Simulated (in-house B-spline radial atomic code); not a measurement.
Configurations of Bk2+, with energies counted from [Rn] (5f5/2)6 (5f7/2)3. Method: Dirac-Hartree-Fock, average of each configuration as written, Fermi nucleus of rms radius 5.81532 fm. Calculated with a radial B-spline atomic code at the basis-set limit. Energies include first-order Breit, QED and recoil terms.

Occupations are held fixed; configurations that lie above the ionisation limit could autoionise.

| configuration | E - E(ref) (eV) | highest orbital | its <r> (bohr) |
| --- | --- | --- | --- |
| [Rn] (5f5/2)3 (5f7/2)6 | 5.0484 | 5f7/2 | 1.22 |
| [Rn] (5f5/2)6 (5f7/2)2 (9p1/2)1 | 14.513 | 9p1/2 | 11.99 |
| [Rn] (5f5/2)1 (5f7/2)7 (6g9/2)1 | 23.335 | 6g9/2 | 14.62 |
| [Xe] 4f14 (5d3/2)4 (5d5/2)5 (5f5/2)2 (5f7/2)7 6s2 6p6 (7p3/2)1 | 136.49 | 7p3/2 | 4.44 |

Task: Order these further configurations by energy, lowest first.
A. [Xe] (4f5/2)6 (4f7/2)7 5d10 (5f5/2)1 (5f7/2)8 6s2 6p6 7s1
B. [Rn] (5f5/2)4 (5f7/2)5
C. [Xe] 4f14 5d10 (5f5/2)1 (5f7/2)8 6s2 (6p1/2)1 (6p3/2)4 (7d3/2)1
D. [Xe] 4f14 5d10 (5f5/2)1 (5f7/2)8 6s2 (6p1/2)1 (6p3/2)4 (8d3/2)1
E. [Xe] 4f14 5d10 (5f5/2)2 (5f7/2)8 6s2 (6p1/2)1 (6p3/2)4

Result: B (3.9418 eV), E (36.941 eV), C (48.179 eV), D (51.439 eV), A (504.39 eV).

Time and hardware: 10 timed runs behind this took 3.1 to 3.6 s of wall time each (median 3.3 s), on one thread (processor not recorded).
